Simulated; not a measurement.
C2HBCl, SMILES `C#C[B-]Cl` (singlet; the order of the spin states depends on the level) (charge -1, multiplicity 1). This singlet lies 0.06 eV below the relaxed triplet at the level B3LYP/aug-cc-pVTZ // B3LYP-D3(BJ)/def2-TZVPD; other levels give the other order.

Cartesian coordinates (Å):
SMILES: C([B-]Cl)#C
```xyz
5

C     -1.3050    -0.0851     0.1127
C     -0.0851    -0.1679     0.1378
B      1.4090    -0.4221     0.2946
Cl     2.3448     0.8117    -0.7547
H     -2.3636    -0.1366     0.1926
```
Charge -1, spin multiplicity 1.

The restricted HF start is unstable towards unrestricted orbitals.

Problem. Give the natural occupations of the active orbitals, the CASSCF energy and the corrected energy for frozen-core fic-MRCISD+Q@CASSCF(6e,6o)/aug-cc-pVTZ // B3LYP-D3(BJ)/def2-TZVPD.

Solution. 
| Property | Result |
|---|---|
| natural occupations | 1.98, 1.94, 1.94, 0.06, 0.06, 0.02 |
| CASSCF energy | -560.5671 Ha |
| corrected energy | -561.1097 Ha |
| weight of the reference | 0.863 |
